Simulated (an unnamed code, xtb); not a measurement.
**Two isomers of C5H5Cl2N**

Structure X: `N#CC1(C(Cl)Cl)CC1`, a singlet. Structure Y: `C/C(Cl)=C(/C#N)CCl`, a singlet. Both are isolated molecules in the gas phase, relaxed with PBE-D3(BJ)/def2-SVP; the shapes shown needn't be the lowest conformers.

X (Å):

```yaml
atoms:
  - { symbol: C, position_ang: [-0.7715, 0.1099, -0.6662] }
  - { symbol: C, position_ang: [-1.3867, -0.8144, 0.2628] }
  - { symbol: C, position_ang: [-0.4029, -1.8693, 0.7681] }
  - { symbol: C, position_ang: [-2.8629, -1.1426, 0.0360] }
  - { symbol: C, position_ang: [-2.4660, -0.2734, 1.1910] }
  - { symbol: Cl, position_ang: [-1.2042, -3.1528, 1.7364] }
  - { symbol: Cl, position_ang: [0.8965, -1.0802, 1.7277] }
  - { symbol: N, position_ang: [-0.2823, 0.8489, -1.4340] }
  - { symbol: H, position_ang: [0.0963, -2.3827, -0.0738] }
  - { symbol: H, position_ang: [-3.1601, -2.1803, 0.2475] }
  - { symbol: H, position_ang: [-3.3337, -0.6794, -0.8436] }
  - { symbol: H, position_ang: [-2.4795, -0.7195, 2.1974] }
  - { symbol: H, position_ang: [-2.6667, 0.8067, 1.1462] }
```

Y (Å):

```xyz
13

C    -2.0943   -0.4396   -1.1599
C    -0.9604   -0.5154   -0.1920
C    -1.0313   -0.9949    1.0883
C     0.1341   -1.0925    1.9104
C    -2.3266   -1.4844    1.6890
Cl    0.5573    0.0602   -0.8095
Cl   -2.7627   -3.1574    1.1295
N     1.0484   -1.1906    2.6422
H    -2.9906   -0.9666   -0.7865
H    -2.3462    0.6180   -1.3859
H    -1.7949   -0.9090   -2.1188
H    -3.1741   -0.8296    1.4162
H    -2.2500   -1.5275    2.7898
```

Q: Estimate E(Y) − E(X) at the level CCSD(T)/def2-SVP + ΔMP2/def2-TZVPP.

A: Calculated at CCSD(T)/def2-SVP + ΔMP2/def2-TZVPP: E(Y) − E(X) = −45.2 kJ/mol, so structure Y lies lower.

How the difference moves with the method:

```csv
level,geometry,E(Y) − E(X) (kJ/mol),departure from the last row (kJ/mol),"job, with rough time for the two"
GFN2-xTB,GFN2-xTB,−23.1,+22.0,optimisation
HF/STO-3G,GFN2-xTB,−19.4,+25.7,"single point, 0.48 s"
r2SCAN-D4/def2-SVP,GFN2-xTB,−39.4,+5.8,"single point, 4.4 s"
PBE-D3(BJ)/def2-SVP,PBE-D3(BJ)/def2-SVP,−41.3,+3.8,"optimisation, 24 s"
HF/def2-SVP,PBE-D3(BJ)/def2-SVP,−42.7,+2.5,part of the CCSD(T) run
MP2/def2-SVP,PBE-D3(BJ)/def2-SVP,−30.2,+15.0,part of the CCSD(T) run
CCSD(T)/def2-SVP,PBE-D3(BJ)/def2-SVP,−38.4,+6.7,single point
CCSD(T)/def2-SVP + ΔMP2/def2-TZVPP,PBE-D3(BJ)/def2-SVP,−45.2,,"single point, 92 s"
```

As drawn, Y has 1 C=C in place of 2 C–C. Structure X has a 3-membered ring, Y no ring.

None of the levels shown reverses the order. The largest departure from CCSD(T)/def2-SVP + ΔMP2/def2-TZVPP is that of HF/STO-3G, 25.7 kJ/mol. The last row adds to CCSD(T) the change of the MP2 difference between the two basis sets, here −6.7 kJ/mol.

With thermal terms from frequencies at re-optimised GFN2-xTB minima (ideal gas, soft modes damped towards free rotors, one conformer each, 298.15 K, 1 atm): on the last row, ΔE + ΔZPE = −48.3, ΔH = −45.8, ΔG = −52.8 kJ/mol.

The correlated steps freeze 16 core orbitals. Codes used: unnamed code, xtb 6.7.1; the last row on 4 threads of Arm Neoverse V1 on a shared host.

Wall times with 13 atoms in the input: unnamed code (10 runs), 0.24 to 36 s each. They ran on 4 threads of Arm Neoverse V1. The machines were shared with other jobs. The unnamed code was a development build.
